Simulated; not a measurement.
Values are calculated unless marked as measured or tabulated.
Kinetic energies: the exact non-interacting value of the Kohn-Sham orbitals and orbital-free approximations, in hartree. Species: Fr [Rn] 7s1; Ba [Xe] 6s2. Level of theory: non-relativistic Kohn-Sham, r2SCAN, spin-polarised, spherical densities, point nucleus; meta-GGA in the generalised Kohn-Sham scheme (a radial shooting solver on a logarithmic mesh with Libxc functionals). Every spin shell is full or empty, so the densities are truly spherical. Functionals are evaluated on that one density, not self-consistently.

functional	Fr	Ba
exact	22475.5	7883.62
Thomas-Fermi	21470	7478.0
von Weizsacker	7736.9	3159.0
TF + vW	29207	10637
TF + vW/9	22330	7829.0
TF + vW/5	23018	8109.8
APBEK	22491	7890.9
revAPBEK	22520	7904.1
Thakkar	22300	7833.8
Pearson	22298	7812.1
LKT	25946	9331.3
PG1	25179	9018.4
DePristo-Kress	22436	7873.3
Ernzerhof	22375	7849.4

Run times: of two timed runs behind this, the shorter needed 0.27 s of wall time and the longer 0.34 s, on one thread (processor not recorded).
